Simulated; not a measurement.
All-electron atom: Se3+ in [Ar] 3d10 4s2 4p1 (the NIST ground configuration). All-electron calculation, Dirac Kohn-Sham, PBE, spin-unpolarised, spherical densities, point nucleus; open shells fill j = l - 1/2 first. Program: a radial shooting solver on a logarithmic mesh with Libxc functionals.

Normalised radial functions P(r) = r R(r) (large component), r in bohr:

r,3p1/2,3d5/2,4p1/2
0.001957,0.0032,0.0000,0.0010
0.002569,0.0048,0.0000,0.0015
0.003399,0.0075,0.0000,0.0024
0.004462,0.0118,0.0001,0.0038
0.005904,0.0188,0.0001,0.0060
0.007749,0.0298,0.0003,0.0095
0.01025,0.0477,0.0006,0.0152
0.01346,0.0749,0.0013,0.0239
0.01781,0.1179,0.0028,0.0376
0.02337,0.1800,0.0060,0.0574
0.03093,0.2706,0.0128,0.0862
0.04059,0.3873,0.0261,0.1232
0.05371,0.5305,0.0526,0.1685
0.0705,0.6685,0.1003,0.2115
0.09328,0.7581,0.1858,0.2378
0.1224,0.7189,0.3192,0.2213
0.162,0.4669,0.5179,0.1345
0.2126,-0.0096,0.7608,-0.0239
0.2814,-0.6450,1.0187,-0.2248
0.3693,-1.1867,1.2038,-0.3695
0.4886,-1.4198,1.2460,-0.3594
0.6414,-1.2503,1.1128,-0.1469
0.8486,-0.8227,0.8420,0.2225
1.114,-0.4062,0.5379,0.5873
1.474,-0.1371,0.2729,0.8052
1.935,-0.0309,0.1075,0.7688
2.56,-0.0037,0.0283,0.5229
3.36,-0.0002,0.0048,0.2508
4.445,0.0000,0.0004,0.0736
5.835,0.0000,0.0000,0.0125
7.72,0.0000,0.0000,0.0009

3p1/2: eigenvalue -193.22 eV, 1 radial node at r = 0.212 bohr, <r> = 0.582 bohr, 90 % of the charge inside 0.891 bohr. 3d5/2: eigenvalue -88.955 eV, 0 radial nodes, <r> = 0.628 bohr, 90 % of the charge inside 1.04 bohr. 4p1/2: eigenvalue -36.757 eV, 2 radial nodes at r = 0.205, 0.723 bohr, <r> = 1.87 bohr, 90 % of the charge inside 2.76 bohr.

Cost: the run behind this took 0.13 s (wall time) on one thread (processor not recorded).
